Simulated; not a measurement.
Relaxations of different proposals for one formula. [InH(NH2)]+. Multiplicity 1 throughout.

Level of theory: PBE/def2-TZVP with def2 ECPs, restricted.

```json
[
 {"": "A", "start": "bent 150", "first stationary point": "first-order saddle (C2v; linear; against the end: sorted bond angles differing by up to 9°)", "final structure": "same bonds, bent, 171°", "point group": "Cs", "ΔE (kcal/mol)": "0.0"},
 {"": "B", "start": "bent 90", "first stationary point": "minimum", "final structure": "same bonds, bent, 171°", "point group": "Cs", "ΔE (kcal/mol)": "0.0"},
 {"": "C", "start": "bent 120", "first stationary point": "first-order saddle (C2v; linear; against the end: sorted bond angles differing by up to 9°)", "final structure": "same bonds, bent, 171°", "point group": "Cs", "ΔE (kcal/mol)": "0.0"},
 {"": "D", "start": "linear", "first stationary point": "first-order saddle (C2v; linear; against the end: sorted bond angles differing by up to 9°)", "final structure": "same bonds, bent, 171°", "point group": "Cs", "ΔE (kcal/mol)": "0.0"}
]
```

A symmetric start tends to keep its symmetry and may stop on a saddle point; such points were followed down their imaginary modes. ΔE is the electronic energy of the final structure above the lowest one found. Bonds are judged by distance (1.2 times the sum of covalent radii, 1.32 for bridging hydrogen, 1.5 where pieces are held stiffly; atoms across a flat four-ring of two O, N, S or halogen bridges, and doubly bridged s-block atoms, are not joined). An optimiser finds the nearest stationary point, so a lower structure may exist.
B: The run left the plane of its flat start without a push: numerical noise or an electronic solution of lower symmetry broke it.
